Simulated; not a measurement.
Ionisation ladder of oxygen, from O to O7+. Each ion is in the ground configuration listed by NIST, and IE = E(next ion) - E(this ion), with E = 0 for the bare nucleus. Calculated with a radial shooting solver on a logarithmic mesh with Libxc functionals: scalar-relativistic Kohn-Sham, r2SCAN, spin-polarised, spherical densities, finite nucleus; open shells are filled with parallel spins first; meta-GGA in the generalised Kohn-Sham scheme; Fermi nuclear charge, rms radius 2.6991 fm.

species  configuration  E (hartree)  IE, Delta-SCF (eV)  IE, NIST (eV)       kind  error (eV)
O         [He] 2s2 2p4    -75.09032              12.886         13.618       exp.      -0.732
O+        [He] 2s2 2p3    -74.61678              36.322         35.121       exp.      +1.201
O2+       [He] 2s2 2p2    -73.28197              55.900         54.936  semi-emp.      +0.965
O3+       [He] 2s2 2p1    -71.22767              77.195         77.414       exp.      -0.219
O4+           [He] 2s2    -68.39082              111.94         113.90       exp.        -2.0
O5+           [He] 2s1    -64.27727              137.93         138.12  semi-emp.        -0.2
O6+               [He]    -59.20851              739.62         739.33     theory        +0.3
O7+                1s1    -32.02784              871.52         871.41     theory        +0.1

Reference values: NIST Atomic Spectra Database (exp. = measured, semi-emp. = semi-empirical, theory = theoretical value adopted there). The ionisation energy per charge of the ion left behind rises most, in proportion, at O6+ ([He]), from 22.988 to 105.66 eV. Against the entries that are not theoretical the mean signed error is -0.4 % and the largest -5.4 %. Open shells are spherical and high-spin; term and fine-structure splittings are not resolved.

Run times: 8 timed runs behind this took 0.03 to 0.15 s of wall time each (median 0.09 s), on one thread (processor not recorded).
